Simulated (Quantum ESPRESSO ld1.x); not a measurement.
Species: the gadolinium ion Gd0.5+. Configuration: [Xe] 4f7.5 5d1 6s1 (fractional occupations, a model configuration). Method: Dirac Kohn-Sham, PBE, spin-unpolarised, spherical densities, point nucleus; open shells are shared between the two j in proportion to 2j + 1; computed with ld1.x of Quantum ESPRESSO 7.5.

Radial electron density D(r) = 4 pi r^2 rho(r):

r (bohr)  D(r) (e/bohr)
0.002309          15.56
0.002688          19.39
0.003129          23.97
0.003672          29.67
0.004275          35.93
0.004977          42.98
0.005794          50.66
0.0068            59.16
0.007916          67.20
0.009215          74.67
0.01073           80.93
0.01259           85.51
0.01466           87.44
0.01706           86.87
0.01986           84.21
0.02331           80.38
0.02714           77.56
0.03159           77.48
0.03678           81.54
0.04316           90.30
0.05024           100.8
0.05849           109.7
0.06809           113.0
0.07991           108.3
0.09303           98.14
0.1083            88.34
0.1261            85.04
0.1479            90.42
0.1722            98.19
0.2005            98.91
0.2334            86.99
0.2739            65.31
0.3189            47.72
0.3712            41.67
0.4322            45.44
0.5072            49.79
0.5904            46.64
0.6874            36.84
0.8002            25.82
0.9391            17.63
1.093             13.54
1.273             11.17
1.482             8.890
1.739             6.226
2.024             3.921
2.356             2.271
2.743             1.315
3.219            0.8167
3.748            0.5676
4.363            0.3880
5.079            0.2365
5.96             0.1175
6.939           0.04944
8.078           0.01653
9.404          0.004230
11.04         0.0007305

D(r) has 4 maxima, at r = 0.0153, 0.0676, 0.188, 0.515 bohr, and minima at 0.0294, 0.124, 0.371 bohr, inside which lie 2.01, 11.21, 29.35 electrons.

Cost: the run behind this took 0.88 s of wall time on one thread of Intel Xeon at 2.6 GHz. The host was shared with other jobs.
